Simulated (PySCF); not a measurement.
PySCF input (BP86/def2-TZVPD):

```python
from pyscf import gto, scf, dft

mol = gto.M(
    atom='''
    Bi    0.01345539   -0.00795642    0.23304759
    F     0.68809885    1.27220662   -1.07573752
    F    -0.81218746   -1.19883070   -1.07347911
    ''',
    basis='def2-tzvpd',
    ecp='def2-tzvp',
    charge=1,
    spin=0,
    verbose=4,
)

mf = dft.RKS(mol, xc='bp86').density_fit(auxbasis='def2-universal-jkfit')
mf.grids.level = 3
mf.conv_tol = 1e-9
mf.max_cycle = 100
mf.max_memory = 1500
mf.kernel()
if not mf.converged:
    mf = mf.newton()
    mf.kernel(mf.make_rdm1())
mf.analyze()
```

End of the output:

```
Extra cycle  E= -414.307322463757  delta_E= 9.78e-12  |g|= 7.82e-06  |ddm|= 5.96e-06
converged SCF energy = -414.307322463757
**** SCF Summaries ****
Total Energy =                        -414.307322463756634
Nuclear Repulsion Energy =             127.111107098013051
One-electron Energy =                 -894.880778412814948
Two-electron Energy =                  353.462348851045192
Two-electron Coulomb Energy =          391.457154851470762
DFT Exchange-Correlation Energy =      -37.994806000425584
HOMO-LUMO gap [eV] =                     4.070745105740931
**** MO energy ****
MO #1   energy= -24.5063488379208  occ= 2
MO #2   energy= -24.5063405791431  occ= 2
MO #3   energy= -6.13123217771281  occ= 2
MO #4   energy= -3.90877289011452  occ= 2
MO #5   energy= -3.89796294291496  occ= 2
MO #6   energy= -3.89726491372864  occ= 2
MO #7   energy= -1.37066199310107  occ= 2
MO #8   energy= -1.35850445812016  occ= 2
MO #9   energy= -1.33334900621983  occ= 2
MO #10  energy= -1.33267674260413  occ= 2
MO #11  energy= -1.32375847931591  occ= 2
MO #12  energy= -1.28128197625192  occ= 2
MO #13  energy= -1.24030962353445  occ= 2
MO #14  energy= -0.84456821690608  occ= 2
MO #15  energy= -0.635753797423242 occ= 2
MO #16  energy= -0.613033973570209 occ= 2
MO #17  energy= -0.606686421889984 occ= 2
MO #18  energy= -0.585961456691622 occ= 2
MO #19  energy= -0.576583990830489 occ= 2
MO #20  energy= -0.574474648357197 occ= 2
MO #21  energy= -0.424877523728963 occ= 0
MO #22  energy= -0.324162120359478 occ= 0
MO #23  energy= -0.312967617746492 occ= 0
MO #24  energy= -0.165713528052233 occ= 0
MO #25  energy= -0.105559864183349 occ= 0
MO #26  energy= -0.10128327169221  occ= 0
MO #27  energy= -0.0967014952689551 occ= 0
MO #28  energy= -0.0833350655674853 occ= 0
MO #29  energy= -0.0711048339410546 occ= 0
MO #30  energy= -0.0708103527246935 occ= 0
MO #31  energy= -0.0675626152413604 occ= 0
MO #32  energy= -0.0624796519550347 occ= 0
MO #33  energy= 0.000437142852710767 occ= 0
MO #34  energy= 0.0162199362214677 occ= 0
MO #35  energy= 0.0202486426437297 occ= 0
MO #36  energy= 0.0343743516465644 occ= 0
MO #37  energy= 0.0402531276746467 occ= 0
MO #38  energy= 0.0448459145676304 occ= 0
MO #39  energy= 0.0885807840523533 occ= 0
MO #40  energy= 0.10003341464728   occ= 0
MO #41  energy= 0.103454097969063  occ= 0
MO #42  energy= 0.109497265714163  occ= 0
MO #43  energy= 0.118881280899866  occ= 0
MO #44  energy= 0.144824389808582  occ= 0
MO #45  energy= 0.156115149613701  occ= 0
MO #46  energy= 0.177631885985695  occ= 0
MO #47  energy= 0.205963549757655  occ= 0
MO #48  energy= 0.239331640414908  occ= 0
MO #49  energy= 0.243327845255362  occ= 0
MO #50  energy= 0.284100261520698  occ= 0
MO #51  energy= 0.285164547777069  occ= 0
MO #52  energy= 0.360716510961016  occ= 0
MO #53  energy= 0.391461695904962  occ= 0
MO #54  energy= 0.410184391105568  occ= 0
MO #55  energy= 0.442624205703337  occ= 0
MO #56  energy= 0.443310441841768  occ= 0
MO #57  energy= 0.446614312632417  occ= 0
MO #58  energy= 0.462490633401325  occ= 0
MO #59  energy= 0.473540211966306  occ= 0
MO #60  energy= 0.473977975419276  occ= 0
MO #61  energy= 0.479234200012264  occ= 0
MO #62  energy= 0.483345320154545  occ= 0
MO #63  energy= 0.517915791075524  occ= 0
MO #64  energy= 0.559129974271638  occ= 0
MO #65  energy= 0.701835082263301  occ= 0
MO #66  energy= 0.728047627045071  occ= 0
MO #67  energy= 0.733989798343307  occ= 0
MO #68  energy= 0.748103633673716  occ= 0
MO #69  energy= 0.758414598994381  occ= 0
MO #70  energy= 0.775473317819677  occ= 0
MO #71  energy= 0.846398616221157  occ= 0
MO #72  energy= 0.855711021140523  occ= 0
MO #73  energy= 0.897424539790176  occ= 0
MO #74  energy= 0.899167848025447  occ= 0
MO #75  energy= 0.902919443397905  occ= 0
MO #76  energy= 0.922961070224286  occ= 0
MO #77  energy= 0.925605357684738  occ= 0
MO #78  energy= 1.11011661515224   occ= 0
MO #79  energy= 1.22347735394296   occ= 0
MO #80  energy= 1.71375491222679   occ= 0
MO #81  energy= 1.7744049818357    occ= 0
MO #82  energy= 1.77788180208976   occ= 0
MO #83  energy= 1.79043012400401   occ= 0
MO #84  energy= 1.81863523710695   occ= 0
MO #85  energy= 1.86093001712351   occ= 0
MO #86  energy= 1.88597130193168   occ= 0
MO #87  energy= 1.91570321044959   occ= 0
MO #88  energy= 1.96799221980362   occ= 0
MO #89  energy= 1.96819862672467   occ= 0
MO #90  energy= 1.97852050615191   occ= 0
MO #91  energy= 1.9864570744737    occ= 0
MO #92  energy= 2.05553724519912   occ= 0
MO #93  energy= 2.11356856875905   occ= 0
MO #94  energy= 2.14278328200463   occ= 0
MO #95  energy= 2.16010526175579   occ= 0
MO #96  energy= 2.4523933043651    occ= 0
MO #97  energy= 2.99799731415746   occ= 0
MO #98  energy= 2.99845379272536   occ= 0
MO #99  energy= 2.99988485221601   occ= 0
MO #100 energy= 3.07242606766601   occ= 0
MO #101 energy= 3.07424450942534   occ= 0
MO #102 energy= 3.3200849654795    occ= 0
MO #103 energy= 3.39564834365316   occ= 0
MO #104 energy= 3.8081728860245    occ= 0
MO #105 energy= 3.87548273611395   occ= 0
MO #106 energy= 6.48765565249927   occ= 0
MO #107 energy= 6.49544144564676   occ= 0
[...]
```
